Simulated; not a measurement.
Reaction (redistribution): `O[SiH2]/C=C/[SeH]` + `NC([SiH3])[SiH2]O` → `NC([SiH3])[SeH]` + `O[SiH2]/C=C\[SiH2]O`

Gas-phase electronic energies from the program, PBE0-D4/def2-TZVP geometries. CCSD(T)/CBS adds triple-zeta CCSD(T) − MP2 to the extrapolated MP2 energy (def2 sets, frozen cores). Double bonds are as drawn, so ΔE can hold a change between cis and trans. Functionals use def2-TZVPP. B3LYP here is the variant with VWN-RPA as its local correlation; programs differ in this. For Se outer-core shells are correlated without core-valence functions, which leaves a few kJ/mol of doubt a bond. Scalar relativity is left out up to krypton. Each species was taken in one conformer, which may not be the lowest.

`O[SiH2]/C=C/[SeH]`:

```xyz
11

O    -1.464   -1.680    1.244
Si   -0.178   -0.646    1.251
C    -0.390    0.569   -0.119
C     0.516    0.655   -1.092
Se    0.422    1.889   -2.522
H    -1.681   -2.116    2.068
H    -0.113    0.030    2.579
H     1.108   -1.361    1.018
H    -1.253    1.232   -0.130
H     1.386    0.006   -1.118
H     1.647    1.421   -3.180
```

`NC([SiH3])[SiH2]O`:

```xyz
14

N     1.135    1.127    0.566
C    -0.176    0.504    0.310
Si   -0.666   -0.548    1.791
Si   -0.245   -0.411   -1.322
O     0.383    0.648   -2.426
H     1.446    1.638   -0.254
H     1.837    0.419    0.748
H    -0.934    1.299    0.270
H    -0.894    0.291    2.995
H     0.430   -1.514    2.082
H    -1.905   -1.314    1.482
H    -1.634   -0.809   -1.688
H     0.599   -1.642   -1.265
H     0.624    0.313   -3.290
```

`NC([SiH3])[SeH]`:

Z-matrix (Å, degrees):
```
C
Si 1 1.890
Se 1 1.979 2 110.7
N 1 1.453 2 114.6 3 -119.6
H 1 1.092 2 111.0 3 117.9
H 2 1.486 1 107.9 3 65.1
H 2 1.488 1 112.4 3 -56.1
H 2 1.491 1 108.8 3 -177.1
H 3 1.471 1 96.1 2 31.8
H 4 1.013 1 111.7 2 44.8
H 4 1.012 1 111.1 2 -76.7
```

`O[SiH2]/C=C\[SiH2]O`:

Cartesian coordinates in Å:
```
O -1.062 -1.752 0.152
Si -1.321 -0.602 -1.029
C 0.176 0.461 -1.345
C 1.050 0.943 -0.452
Si 1.054 0.776 1.411
O -0.328 0.153 2.026
H -0.511 -2.499 -0.087
H -1.657 -1.285 -2.308
H -2.483 0.177 -0.547
H 0.352 0.694 -2.398
H 1.885 1.532 -0.843
H 1.213 2.131 1.993
H 2.254 -0.037 1.770
H -0.622 -0.692 1.656
```

Question: Is it downhill or uphill in electronic energy at CCSD(T)/CBS, and by how much? (Estimate.)

Answer: The calculation gave: Nearly level: ΔE = +0.4 kcal/mol.

Question: What do these levels give: r2SCAN-D4, B3LYP-D4, r2SCAN, B3LYP, HF/def2-QZVPP, MP2/CBS(def2)? (Best estimate.)

Answer: the program gave: r2SCAN-D4 1.7, B3LYP-D4 -0.1, r2SCAN 1.9, B3LYP 1.7, HF/def2-QZVPP 2.2, MP2/CBS(def2) 1.2 kcal/mol.

Largest T1 diagnostic among the species: 0.012.

The D4 term adds −1.8 kcal/mol with B3LYP and −0.9 kcal/mol with PBE0; it sums over pairs of atoms, weighted by their polarisabilities, and B3LYP, whose exchange is more repulsive, gets the larger term.

Wall times of runs on species here (11 to 14 atoms): PBE0-D4/def2-TZVPP single point (4 runs), 3.6 to 51 s each on 2 to 4 threads, plus one NVIDIA H100 GPU for one of the runs; r2SCAN-D4/def2-TZVPP single point (4 runs), 6 to 30 s each on 2 to 4 threads, plus one NVIDIA H100 GPU for one of the runs; B3LYP-D4/def2-TZVPP single point (4 runs), 5.5 to 33 s each on 2 to 4 threads, plus one NVIDIA H100 GPU for one of the runs; MP2/def2-QZVPP single point (4 runs), 21 to 53 s each on 2 to 4 threads, plus one NVIDIA H100 GPU for one of the runs; PBE0-D4/def2-TZVP relaxation (4 runs), 41 to 77 s each on 2 to 4 threads, plus one NVIDIA H100 GPU for one of the runs; CCSD(T)/def2-TZVPP single point (4 runs), 21 s to 18 min each on 2 to 4 threads, plus one NVIDIA H100 GPU for one of the runs. They ran on various AMD EPYC and Arm Neoverse processors. The hosts and some GPUs were shared, and the program was a development build.
